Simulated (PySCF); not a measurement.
**Steps of a relaxation of [Nd(C6H6)Cl2]+**

[Nd(C6H6)Cl2]+ (singlet in the valence; each metal's 4f electrons, 3 of them, lie in its core potential, out of spins and levels). PySCF 2.14.0, RKS PBE0, Nd lcecp-1-SVP with ECP49, C def2-SVP, H def2-SVP, Cl def2-SVP; non-relativistic Hamiltonian with scalar-relativistic core potentials where named; density fitting; no spin-orbit coupling. Origin of the start: template. Columns: position (Å) and force (eV/Å). Energies are counted from the last step; some of the 9 steps are shown. Forces carry noise of the integration grid, about 0.01 to 0.03 eV/Å.

Run from Python with OMP_NUM_THREADS=4. Where DIIS fails, smearing, a level shift and second-order steps follow.
It took 3 min on 4 threads of AMD EPYC 7R43 64-Core Processor (Zen 3), on a shared host, from the converged density of the start.

```xyz
15
step 0  E = 1.340 eV
Nd    0.0000    0.0000   -0.1718     0.00    0.00   -7.23
C     1.2211    0.7050    2.0631    -0.06   -0.07    0.84
C     0.0000    1.4100    2.0631     0.00   -0.23    0.72
C    -1.2211    0.7050    2.0631     0.06   -0.07    0.84
C    -1.2211   -0.7050    2.0631     0.06    0.07    0.84
C     0.0000   -1.4100    2.0631     0.00    0.23    0.72
C     1.2211   -0.7050    2.0631    -0.06    0.07    0.84
H     2.1651    1.2500    2.1131     0.11    0.04   -0.11
H     0.0000    2.5000    2.1131     0.00    0.13   -0.08
H    -2.1651    1.2500    2.1131    -0.11    0.04   -0.11
H    -2.1651   -1.2500    2.1131    -0.11   -0.04   -0.11
H     0.0000   -2.5000    2.1131     0.00   -0.13   -0.08
H     2.1651   -1.2500    2.1131     0.11   -0.04   -0.11
Cl    1.9990    0.0000   -1.9579    -1.01    0.00    1.52
Cl   -1.9990    0.0000   -1.9579     1.01    0.00    1.52
```

```xyz
15
step 3  E = 0.122 eV
Nd    0.0000    0.0000   -0.4042     0.00    0.00   -0.77
C     1.2177    0.6999    2.0861     0.10    0.09    0.15
C     0.0000    1.3973    2.0756     0.00    0.16    0.16
C    -1.2177    0.6999    2.0861    -0.10    0.09    0.15
C    -1.2177   -0.6999    2.0861    -0.10   -0.09    0.15
C     0.0000   -1.3973    2.0756     0.00   -0.16    0.16
C     1.2177   -0.6999    2.0861     0.10   -0.09    0.15
H     2.1641    1.2468    2.0760     0.01    0.01    0.04
H     0.0000    2.4917    2.0709     0.00    0.00    0.02
H    -2.1641    1.2468    2.0760    -0.01    0.01    0.04
H    -2.1641   -1.2468    2.0760    -0.01   -0.01    0.04
H     0.0000   -2.4917    2.0709     0.00    0.00    0.02
H     2.1641   -1.2468    2.0760     0.01   -0.01    0.04
Cl    2.0290    0.0000   -1.7842     0.48    0.00   -0.16
Cl   -2.0290    0.0000   -1.7842    -0.48    0.00   -0.16
```

```xyz
15
step 5  E = 0.003 eV
Nd    0.0000    0.0000   -0.5259     0.00    0.00   -0.12
C     1.2188    0.7009    2.0907    -0.01    0.00   -0.02
C     0.0000    1.3996    2.0793     0.00    0.01   -0.01
C    -1.2188    0.7009    2.0907     0.01    0.00   -0.02
C    -1.2188   -0.7009    2.0907     0.01    0.00   -0.02
C     0.0000   -1.3996    2.0793     0.00   -0.01   -0.01
C     1.2188   -0.7009    2.0907    -0.01    0.00   -0.02
H     2.1650    1.2476    2.0876     0.02    0.01    0.03
H     0.0000    2.4931    2.0764     0.00    0.03    0.04
H    -2.1650    1.2476    2.0876    -0.02    0.01    0.03
H    -2.1650   -1.2476    2.0876    -0.02   -0.01    0.03
H     0.0000   -2.4931    2.0764     0.00   -0.03    0.04
H     2.1650   -1.2476    2.0876     0.02   -0.01    0.03
Cl    2.1616    0.0000   -1.7647    -0.03    0.00    0.01
Cl   -2.1616    0.0000   -1.7647     0.03    0.00    0.01
```

Task: Where does the relaxation end?

Result: It converges at step 8 in C2v:
```xyz
15
step 8  E = 0
Nd    0.0000    0.0000   -0.5470
C     1.2185    0.7012    2.0837
C     0.0000    1.4008    2.0748
C    -1.2185    0.7012    2.0837
C    -1.2185   -0.7012    2.0837
C     0.0000   -1.4008    2.0748
C     1.2185   -0.7012    2.0837
H     2.1655    1.2475    2.0992
H     0.0000    2.4949    2.0938
H    -2.1655    1.2475    2.0992
H    -2.1655   -1.2475    2.0992
H     0.0000   -2.4949    2.0938
H     2.1655   -1.2475    2.0992
Cl    2.1638    0.0000   -1.7766
Cl   -2.1638    0.0000   -1.7766
```

Task: How did the contacts change?

Result: 
| contact | start (Å) | end (Å) |
| --- | --- | --- |
| Nd1–C3 (C6H6) | 2.643 | 2.973 |
| Nd1–Cl14 (Cl) | 2.681 | 2.489 |
| Nd1–Cl15 (Cl) | 2.681 | 2.489 |


A frequency check found unstable modes (1, the lowest at -33 cm⁻¹), so the relaxed geometry is a saddle point, or these are noise. An lcecp potential fixes the number of 4f electrons, so in runs with it no electron can move into or out of that shell.
